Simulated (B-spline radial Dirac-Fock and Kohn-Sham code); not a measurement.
**Levels of muonic ²²⁸Th**

Nucleus: ²²⁸Th, Fermi distribution (skin thickness 2.3 fm), rms radius 5.7488 fm (measured, Angeli and Marinova 2013).

The computed values come from a B-spline atomic structure program: the Dirac equation of a negative muon with reduced mass in the field of a spherical finite nucleus, with the Uehling potential to all orders; nuclear polarisation, deformation, hyperfine structure, self-energy, higher-order vacuum polarisation, relativistic recoil and electron screening are left out. For strongly deformed nuclei the low levels mix with nuclear rotations, which this model lacks.

```
level  binding (keV)  point nucleus, no QED (keV)  vacuum polarisation (keV)  ⟨r⟩ (fm)
1s1/2          11870                        25970                     73.493       8.0
2s1/2           4182                         6705                     22.606      22.9
2p1/2           5714                         6705                     38.574      14.3
2p3/2           5493                         5856                     35.705      15.0
3s1/2           2077                         2880                      9.042      46.4
3p1/2           2553                         2880                     13.099      35.2
3p3/2           2497                         2627                     12.511      36.0
3d3/2           2631                         2627                     13.545      28.2
3d5/2           2570                         2562                     12.590      29.2
```

Question: By how much does the finite nuclear size lower the 1s binding energy?

Answer: By 14170 keV, 54.58 % of the point-nucleus value (point value plus vacuum polarisation less the binding energy). The 1s orbit has ⟨r⟩ = 8.0 fm.
